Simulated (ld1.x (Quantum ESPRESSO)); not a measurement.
# How hard is this Dy (Z = 66) ultrasoft potential?

```json
{
  "Element": "Dy (Z = 66)",
  "Generator": "ld1.x (Quantum ESPRESSO) 7.5",
  "Type": "ultrasoft",
  "Functional": "LDA (PZ)",
  "Relativity": "scalar-relativistic",
  "Frozen core": "[Kr] 4d10",
  "Valence charge": "20",
  "Reference configuration": "4f10 5s2 5p6 5d0 6s2 6p0",
  "Partial waves": "5s (bound): rcut 2.05, rcutus 2.15 bohr; 6s (bound): rcut 2.05, rcutus 2.15 bohr; 5p (bound): rcut 2.05, rcutus 2.55 bohr; 6p (bound, empty): rcut 2.05, rcutus 2.55 bohr; 5d (bound, empty): rcut 2.35, rcutus 3.20 bohr; 5d channel at 1.2 Ry: rcut 2.35, rcutus 3.20 bohr; 4f (bound): rcut 0.85, rcutus 1.20 bohr; 4f channel at 2.35 Ry: rcut 0.85, rcutus 1.20 bohr",
  "Local potential": "all-electron potential smoothed inside 3.00 bohr (lloc = -1)",
  "Core correction": "none",
  "Augmentation charge": "PSQ, radius 0.90 bohr"
}
```

The pseudo-atom Hamiltonian at the reference potential is diagonalised in spherical Bessel functions j_l(qr) that vanish at 20 bohr, with q² up to the cutoff. All-electron valence levels (Ry): 5s -3.6058, 6s -0.2867, 5p -1.8721, 6p -0.0889, 5d -0.0983, 4f -0.2439.

How do the lowest levels (Ry) of each channel move with the cutoff, and are there ghosts?

| cutoff (Ry) | s #1 | s #2 | p #1 | p #2 | p #3 | d #1 | f #1 | f #2 | Σ f·Δε (mRy) |
| --- | --- | --- | --- | --- | --- | --- | --- | --- | --- |
| 8 | -3.5874 | -0.2624 | -1.8558 | -0.0717 | 0.0562 | -0.0974 | 0.0977 | 0.2069 | 3599.5 |
| 15 | -3.6054 | -0.2822 | -1.8718 | -0.0845 | 0.0514 | -0.0983 | 0.0976 | 0.2068 | 3427.9 |
| 21 | -3.6056 | -0.2866 | -1.8720 | -0.0886 | 0.0499 | -0.0983 | 0.0976 | 0.2067 | 3417.0 |
| 35 | -3.6058 | -0.2867 | -1.8721 | -0.0888 | 0.0498 | -0.0983 | 0.0975 | 0.2055 | 3415.1 |
| 45 | -3.6058 | -0.2867 | -1.8721 | -0.0889 | 0.0498 | -0.0983 | 0.0971 | 0.1695 | 3410.1 |
| 60 | -3.6058 | -0.2868 | -1.8721 | -0.0889 | 0.0498 | -0.0983 | -0.1009 | 0.0979 | 1430.8 |
| 90 | -3.6058 | -0.2868 | -1.8721 | -0.0889 | 0.0498 | -0.0983 | -0.2398 | 0.0977 | 41.7 |
| 110 | -3.6058 | -0.2868 | -1.8721 | -0.0889 | 0.0498 | -0.0983 | -0.2421 | 0.0977 | 18.9 |
| 160 | -3.6058 | -0.2868 | -1.8721 | -0.0889 | 0.0498 | -0.0983 | -0.2437 | 0.0977 | 2.0 |
| 200 | -3.6058 | -0.2868 | -1.8721 | -0.0889 | 0.0498 | -0.0983 | -0.2438 | 0.0977 | 1.2 |
| 300 | -3.6058 | -0.2868 | -1.8721 | -0.0889 | 0.0498 | -0.0983 | -0.2439 | 0.0977 | 0.1 |
| 400 | -3.6058 | -0.2868 | -1.8721 | -0.0889 | 0.0498 | -0.0983 | -0.2440 | 0.0977 | 0.0 |

Result: no extra level below or beside the all-electron valence levels (s, p, d, f tested); 10 mRy is reached at 140 Ry and 1 mRy at 230 Ry.

Test run stopped at test 1 of 9 (negative rho).

Timing: the run behind this took 1.6 s on one thread (processor not recorded).
